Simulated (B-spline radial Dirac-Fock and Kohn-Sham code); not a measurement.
Diagram lines of Cf⁴⁷⁺

System: californium as Cf⁴⁷⁺, [Kr] 4d10 4f5.

Method: relaxed Dirac-Fock hole states (ΔSCF) with Breit and QED corrections and a finite nucleus. Computed with a radial atomic solver. A line energy is the difference of two single-hole energies; the list is a selection of electric-dipole transitions between resolved j subshells. The model has no electron correlation.

| line | energy (eV) | wavelength (Å) |
| --- | --- | --- |
| Kβ2' (K-N3) | 133916.9 | 0.092583 |
| Kβ2'' (K-N2) | 133540.0 | 0.092844 |
| Kβ1 (K-M3) | 129875.0 | 0.095464 |
| Kβ3 (K-M2) | 128630.4 | 0.096388 |
| Kα1 (K-L3) | 115041.9 | 0.10777 |
| Kα2 (K-L2) | 109837.7 | 0.11288 |
| Lγ3 (L1-N3) | 24989.0 | 0.49616 |
| Lγ2 (L1-N2) | 24612.1 | 0.50375 |
| Lγ1 (L2-N4) | 24374.4 | 0.50867 |
| Lγ5 (L2-N1) | 23513.4 | 0.52729 |
| Lβ3 (L1-M3) | 20947.1 | 0.59189 |
| Lβ1 (L2-M4) | 20663.2 | 0.60002 |
| Lβ4 (L1-M2) | 19702.5 | 0.62928 |
| Lβ2 (L3-N5) | 19241.4 | 0.64436 |
| Lβ15 (L3-N4) | 19170.2 | 0.64676 |
| Lη (L2-M1) | 18383.3 | 0.67444 |
| Lβ6 (L3-N1) | 18309.2 | 0.67717 |
| Lα1 (L3-M5) | 15699.4 | 0.78974 |
| Lα2 (L3-M4) | 15459.0 | 0.80202 |
| Lℓ (L3-M1) | 13179.0 | 0.94077 |
